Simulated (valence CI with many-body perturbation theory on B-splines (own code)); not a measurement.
Values are calculated unless marked as measured or tabulated.
**Rf LXXIV in three bases**

Method: relativistic CI+MBPT: three valence electrons over a frozen Dirac-Fock core [Ar] 3d10, radial functions for each j: 9 s, 9 p, 8 d, 6 f, 3 g, 1 h, with the one-electron correlation potential Σ1 (screened to all orders), the two-electron term Σ2, the three-electron term Σ3, Breit, model QED; selected single and double excitations, second order for the rest, scaled by the run's own slope (own B-spline code, finite nucleus).

The last digits are not significant, and no measured levels were compared; by estimate large intervals hold to a few tenths of a per cent, small ones and those within an open d or f shell to about a per cent.

The reference run has the lowest level (4s^2 4p1/2) J=1/2 and an ionisation energy of 6204.79 eV. Its largest variational space holds 9259 state functions.

Levels are named by their leading jj configuration (3d3/2^4 stands for four electrons in 3d with j = 3/2), which in mixed levels can hold well under half, so a name can repeat and another be missing. Letters in brackets count levels of one name in rising energy.

Changed runs:
A. basis 6 s, 6 p, 5 d, 3 f, 1 g
B. basis 5 s, 5 p, 4 d, 2 f

Excitation energies of the reference run in cm⁻¹, and shifts in cm⁻¹:

| Level | Reference | A | B |
| --- | --- | --- | --- |
| (4s 4p1/2^2) J=1/2 | 1501990 | -13 | +55 |
| (4s^2 4p3/2) J=3/2 | 5042660 | -80 | -235 |
| (4s 4p1/2 4p3/2) J=3/2 [a] | 6352310 | -257 | -867 |
| (4s 4p1/2 4p3/2) J=5/2 | 6469760 | -93 | -268 |
| (4s 4p1/2 4p3/2) J=3/2 [b] | 6616420 | -31 | +25 |
| (4s 4p1/2 4p3/2) J=1/2 | 6639960 | -34 | +50 |
| (4s^2 4d3/2) J=3/2 | 7268290 | +67 | +739 |
| (4p1/2^2 4p3/2) J=3/2 | 8109560 | -122 | -254 |
| (4s^2 4d5/2) J=5/2 | 8210630 | +0.3 | +474 |
| (4s 4p1/2 4d3/2) J=3/2 [a] | 8463650 | -250 | -582 |
| (4s 4p1/2 4d3/2) J=5/2 | 8577460 | -93 | +40 |
| (4s 4p1/2 4d3/2) J=1/2 | 8747730 | +15 | +698 |
| Ionisation energy (eV) | 6204.79 | -0.04 | -0.12 |

Timing: 3 timed runs behind this took 18 to 29 s of wall time each, on one thread of Arm Neoverse V2. The hosts were shared, so the times are rough.
